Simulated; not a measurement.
Kinetic energies: the exact non-interacting value of the Kohn-Sham orbitals and orbital-free approximations, as 100 (|E| - |E exact|)/|E exact|, negative where the magnitude is too small. Species: Tb4+ [Xe] 4f7; Mt4+ [Rn] 5f14 6d5; K [Ar] 4s1. Calculated with a radial shooting solver on a logarithmic mesh with Libxc functionals: non-relativistic Kohn-Sham, LDA (Slater exchange, Perdew-Wang correlation), spin-polarised, spherical densities, point nucleus. Every spin shell is full or empty, so the densities are truly spherical. Functionals are evaluated on that one density, not self-consistently.

| functional | Tb4+ | Mt4+ | K |
|---|---|---|---|
| exact (hartree) | 11215.2 | 38365.2 | 597.177 |
| Thomas-Fermi | -4.97 | -4.17 | -7.00 |
| von Weizsacker | -61.92 | -68.12 | -42.62 |
| TF + vW | +33.11 | +27.71 | +50.38 |
| TF + vW/9 | -0.74 | -0.62 | -0.62 |
| TF + vW/5 | +2.65 | +2.21 | +4.48 |
| APBEK | +0.02 | +0.05 | +0.22 |
| revAPBEK | +0.18 | +0.17 | +0.54 |
| Perdew 92 | -0.73 | -0.62 | -0.61 |
| Thakkar | -0.74 | -0.86 | -0.17 |
| Pearson | -0.92 | -0.75 | -1.42 |
| LKT | +17.26 | +14.17 | +28.39 |
| PG1 | +13.48 | +11.01 | +22.82 |
| DePristo-Kress | -0.21 | -0.20 | +0.04 |
| Ernzerhof | -0.50 | -0.45 | -0.09 |

Time and hardware: 3 timed runs behind this needed 0.1 to 0.23 s of wall time each, on one thread (processor not recorded).
